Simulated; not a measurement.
CH4OZn, triplet, at the geometry of the source list (a higher spin typed on purpose: for a closed-shell molecule this is an excited state).

Input for the program:
Input:
```yaml
crystal:
  periodic: [false, false, false]
  atoms:
    - {symbol: Zn, position_ang: [0.06160000, -0.48140000, 0.57550000]}
    - {symbol: C, position_ang: [-0.13200000, 1.11290000, -0.60580000]}
    - {symbol: H, position_ang: [-0.85250000, 1.82490000, -0.22400000]}
    - {symbol: H, position_ang: [-0.46840000, 0.78110000, -1.58200000]}
    - {symbol: H, position_ang: [0.81160000, 1.62810000, -0.73100000]}
    - {symbol: O, position_ang: [0.29420000, -2.16020000, 0.89350000]}
    - {symbol: H, position_ang: [0.28540000, -2.70540000, 1.67390000]}
basis:
  gaussian:
    orbitals: aug-cc-pVTZ
hamiltonian:
  xc: hf
magnetization: {spin_polarized: true, initial_magnetization: 2}
```

### Question
What is the computed <S^2> (HF/aug-cc-pVTZ)?

### Answer
2.010

### Question
Give the number of basis functions at the level HF/aug-cc-pVTZ.

### Answer
277

### Question
Estimate the total energy that HF/aug-cc-pVTZ returns for this input.

### Answer
-1892.7879 Eh

### Question
Roughly what does it cost on one core?

### Answer
roughly 110 core-seconds.
